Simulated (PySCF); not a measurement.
A PySCF script (with the pyscf-properties extension) for the NMR shieldings of SMILES [SiH3]C[C@@H]1CN[SiH2]N1, C$_{3}$H$_{12}$N$_{2}$Si$_{2}$, on a GFN2-xTB geometry:

```python
import basis_set_exchange as bse
import numpy as np
from pyscf import gto, dft
from pyscf.prop import nmr

atoms = """
Si    2.341575    0.523562    0.334694
C     1.323988   -1.082122    0.223732
C    -0.187154   -0.876718    0.203791
C    -0.679370   -0.188488   -1.070453
N    -1.960167    0.397349   -0.748284
Si   -2.040716    0.864234    0.906198
N    -0.616805   -0.018709    1.289705
H     1.815689    1.442233    1.338539
H     2.414943    1.188070   -0.971157
H     3.706536    0.129696    0.707212
H     1.609346   -1.648546   -0.664962
H     1.570687   -1.712129    1.081852
H    -0.682919   -1.861370    0.274412
H    -0.784978   -0.910649   -1.887239
H     0.051699    0.572640   -1.375792
H    -2.361633    0.934492   -1.498281
H    -1.787884    2.265696    1.255840
H    -3.325846    0.383159    1.421351
H    -0.416795   -0.393147    2.201709
"""
names = dict.fromkeys(["Si", "C", "N", "H"], "pcSseg-1")
basis = {el: gto.basis.parse(bse.get_basis(n, elements=[el], fmt="nwchem")) for el, n in names.items()}
mol = gto.M(atom=atoms, basis=basis, charge=0, verbose=0)
mf = dft.RKS(mol, xc="PBE0")
mf.grids.level = 2
mf.grids.alignment = dft.numint.BLKSIZE   # the property module wants whole blocks of grid points
mf.conv_tol = 1e-9
mf.kernel()

calc = nmr.RKS(mf)   # GIAO
C = mf.mo_coeff
Co = C[:, mf.mo_occ > 0]
resp = mf.gen_response(singlet=True, hermi=2)
def vind(x):   # induced exchange potential for any number of trial vectors
    d = np.einsum("pi,xij,qj->xpq", C, 2 * x.reshape(-1, C.shape[1], Co.shape[1]), Co, optimize=True)
    return np.einsum("xpq,pi,qj->xij", resp(d - d.transpose(0, 2, 1)), C, Co, optimize=True).ravel()
mo1, _ = nmr.rhf.solve_mo1(calc, with_cphf=vind)
sigma = calc.kernel(mo1)
for i, s in enumerate(sigma):   # ppm
    print("%2d %-2s %9.2f" % (i, mol.atom_pure_symbol(i), np.trace(s) / 3))
```

Q: Give the expected output.

A: 
```
 0 Si    436.55
 1 C     168.15
 2 C     132.41
 3 C     133.90
 4 N     246.97
 5 Si    373.05
 6 N     222.95
 7 H      27.31
 8 H      27.98
 9 H      28.15
10 H      30.63
11 H      30.47
12 H      27.70
13 H      28.37
14 H      28.69
15 H      31.89
16 H      26.36
17 H      26.37
18 H      31.94
```

These numbers come from an equivalent density-fitted implementation of the same equations, which agrees with the script to about 0.01 ppm for H and up to a few tenths of a ppm for heavy atoms, so last digits may differ.

Q: Turn these shieldings into chemical shifts. Chemical shifts δ = σref − σ; 29Si (σ = 349.16 ppm) and 13C (σ = 186.93 ppm) and 1H (σ = 31.72 ppm) against TMS; 15N (σ = 267.73 ppm) vs NH3, all at this level.

A: Averaging equivalent atoms: Si 5: -23.9; Si 0: -87.4; C 2: 54.5; C 3: 53.0; C 1: 18.8; N 6: 44.8; N 4: 20.8; H 16: 5.35; H 17: 5.35; H 12: 4.02; H 7/8/9: 3.90; H 13: 3.35; H 14: 3.03; H 11: 1.24; H 10: 1.09; H 15: -0.17; H 18: -0.23 ppm. Experimental scales use liquid or dissolved standards, which lie at an offset from isolated NH3 (liquid NH3: subtract about 20 ppm).

Size and cost of the density-fitted run: 193 basis functions, 57 s wall time on 1 thread of an Arm Neoverse N1, shared host; peak memory 0.79 GiB.
